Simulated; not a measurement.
C₁₂H₁₀N₂Ti⁺, that is TiCp2(CN)2 with one electron fewer. Charge 1, multiplicity 2. Geometry PBE-D4/def2-SVP; atoms count from 1.

```xyz
25

Ti   -0.225    0.132   -0.271
C     0.379    0.430    2.029
C    -1.024    0.652    1.911
C    -1.212    1.805    1.097
C     0.091    2.278    0.674
C     1.066    1.420    1.236
H     0.853   -0.321    2.674
H    -1.820    0.061    2.381
H    -2.175    2.270    0.847
H     0.280    3.177    0.075
H     2.154    1.522    1.131
C     1.477   -1.495    0.172
C     1.654   -1.029   -1.162
C     0.511   -1.421   -1.914
C    -0.404   -2.106   -1.022
C     0.186   -2.135    0.263
H     2.227   -1.442    0.971
H     2.525   -0.487   -1.553
H     0.353   -1.252   -2.987
H    -1.356   -2.566   -1.315
H    -0.237   -2.610    1.158
C    -2.217   -0.109   -0.702
N    -3.371   -0.193   -0.967
C     0.074    1.369   -1.882
N     0.211    2.049   -2.845
```

Single mean-field runs in def2-TZVP are fitted with def2-universal-jkfit.

Q: Estimate the Mulliken populations from the PBE0/def2-TZVP orbitals of the program.

A: 
| atom | charge (e) | spin (α − β) | d electrons |
| --- | --- | --- | --- |
| Ti1 | 0.03 | 0.09 | 2.57 |
| C2 | -0.10 | 0.15 | – |
| C3 | -0.09 | -0.06 | – |
| C4 | -0.04 | 0.20 | – |
| C5 | -0.10 | 0.06 | – |
| C6 | -0.07 | 0.01 | – |
| H7 | 0.20 | 0.00 | – |
| H8 | 0.21 | 0.00 | – |
| H9 | 0.22 | -0.01 | – |
| H10 | 0.22 | 0.00 | – |
| H11 | 0.20 | 0.00 | – |
| C12 | -0.10 | 0.15 | – |
| C13 | -0.09 | -0.06 | – |
| C14 | -0.03 | 0.20 | – |
| C15 | -0.10 | 0.06 | – |
| C16 | -0.07 | 0.01 | – |
| H17 | 0.20 | 0.00 | – |
| H18 | 0.21 | 0.00 | – |
| H19 | 0.22 | -0.01 | – |
| H20 | 0.22 | 0.00 | – |
| H21 | 0.20 | 0.00 | – |
| C22 | -0.18 | -0.05 | – |
| N23 | 0.01 | 0.15 | – |
| C24 | -0.18 | -0.05 | – |
| N25 | 0.01 | 0.15 | – |
Mulliken values depend strongly on the basis.

Q: Where does the spin sit?

A: Summed by element: Ti 0.09, C 0.64, H -0.02, N 0.30, of 1 unpaired in all. Largest on single atoms: C14 0.20, C4 0.20, C2 0.15.

Q: And the Mayer bond orders between heavy atoms (over 0.3)?

A: Ti1–C2 0.35 (2.40 Å); Ti1–C3 0.38 (2.38 Å); Ti1–C4 0.34 (2.38 Å); Ti1–C5 0.38 (2.37 Å); Ti1–C6 0.38 (2.37 Å); Ti1–C12 0.35 (2.40 Å); Ti1–C13 0.38 (2.38 Å); Ti1–C14 0.34 (2.38 Å); Ti1–C15 0.38 (2.37 Å); Ti1–C16 0.38 (2.37 Å); Ti1–C22 0.95 (2.05 Å); Ti1–C24 0.95 (2.05 Å); C2–C3 1.21 (1.42 Å); C2–C6 1.12 (1.44 Å); C3–C4 1.26 (1.42 Å); C4–C5 1.16 (1.45 Å); C5–C6 1.33 (1.41 Å); C12–C13 1.22 (1.42 Å); C12–C16 1.11 (1.44 Å); C13–C14 1.26 (1.42 Å); C14–C15 1.16 (1.45 Å); C15–C16 1.33 (1.41 Å); C22–N23 2.75 (1.19 Å); C24–N25 2.75 (1.19 Å).
